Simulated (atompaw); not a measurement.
What the settings do to the PAW (atompaw) potential of thallium (Tl)

Base potential:

atompaw 4.2.0.5 input, output lines left out:

```
Tl 81
GGA-PBESOL scalarrelativistic loggrid 2001 logderivrange -3 5 201
6 6 5 4 0 0
6 1 1
0 0 0
c
c
c
c
c
v
c
c
c
c
v
c
c
c
c
1
1.70 1.55 1.40 1.70
y
0.8
n
y
0.65
n
custom rrkj gramschmidtortho sinc
2 0.5 troulliermartins
1.70
1.70
1.25
1.25
```

All-electron outer shells of the reference configuration (PBEsol, scalar-relativistic, ld1.x):

```json
{"shell": "5p", "level (eV)": "-76.09", "outermost node (bohr)": "0.50", "outermost maximum (bohr)": "0.90"}
{"shell": "5d", "level (eV)": "-15.48", "outermost node (bohr)": "0.53", "outermost maximum (bohr)": "1.11"}
{"shell": "6s", "level (eV)": "-9.60", "outermost node (bohr)": "1.04", "outermost maximum (bohr)": "2.08"}
{"shell": "6p", "level (eV)": "-2.36", "outermost node (bohr)": "1.23", "outermost maximum (bohr)": "2.91"}
```

Cutoffs, loose and tight: the cutoffs (Ry, on a coarse ladder) from which the occupation-weighted sum of valence levels, in a spherical-Bessel basis at the reference potential, stays within 10 and 1 mRy of its value at 400 Ry. They see the waves, projectors and local potential, not the compensation charge or the core. A dash means not determined.

A true bound ghost makes a file unfit for plane-wave use even where its test errors are small: the radial tests pick states by their node count and pass the ghost by.

```tsv
change	outcome	cutoff, loose	cutoff, tight	bound ghosts
base	generated	35 Ry	55 Ry	s, p, d
all radii scaled by about 0.94 (s 1.60, p 1.18 bohr); local potential troulliermartins scheme with l = 2 at 0.5 Ry, radius 1.32 bohr; augmentation sinc compensation charge, radius 1.46 bohr; PAW radius 1.60 bohr; waves and projectors: custom rrkj gramschmidtortho; core correction smooth core density matched at 1.60 bohr	failed: atompaw: The overlap operator has at least one negative eigenvalue!	–	–	–
all radii scaled by about 1.11 (s 1.88, p 1.38 bohr); local potential troulliermartins scheme with l = 2 at 0.5 Ry, radius 1.54 bohr; augmentation sinc compensation charge, radius 1.70 bohr; PAW radius 1.88 bohr; waves and projectors: custom rrkj gramschmidtortho; core correction smooth core density matched at 1.88 bohr	failed: atompaw: The overlap operator has at least one negative eigenvalue!	–	–	–
```

(1) What comes out with this change to the base: all radii scaled by about 0.85 (s 1.44, p 1.06 bohr); local potential troulliermartins scheme with l = 2 at 0.5 Ry, radius 1.20 bohr; augmentation sinc compensation charge, radius 1.32 bohr; PAW radius 1.44 bohr; waves and projectors: custom rrkj gramschmidtortho; core correction smooth core density matched at 1.44 bohr?

(2) What comes out with this change to the base: all radii scaled by about 0.77 (s 1.30, p 0.96 bohr); local potential troulliermartins scheme with l = 2 at 0.5 Ry, radius 1.06 bohr; augmentation sinc compensation charge, radius 1.18 bohr; PAW radius 1.30 bohr; waves and projectors: custom rrkj gramschmidtortho; core correction smooth core density matched at 1.30 bohr?

## Answers

(1) outcome: generated; cutoff, loose: 40 Ry; cutoff, tight: 50 Ry; bound ghosts: s, p, d.

(2) outcome: generated; cutoff, loose: 40 Ry; cutoff, tight: 55 Ry; bound ghosts: s, p, d.

Reading the sweep of the scale of all radii (base = 1) (base included, trends over the rows without a ghost): Bound ghosts are found at 0.77, 0.85, 1. Every judged row has one, so this setting neither creates nor removes them. The generation fails at 0.94, 1.11.

Timing: 5 timed runs behind this (2 unconverged or failed) lasted 9.1 to 9.6 s of wall time each (median 9.3 s), on one thread (processor not recorded).
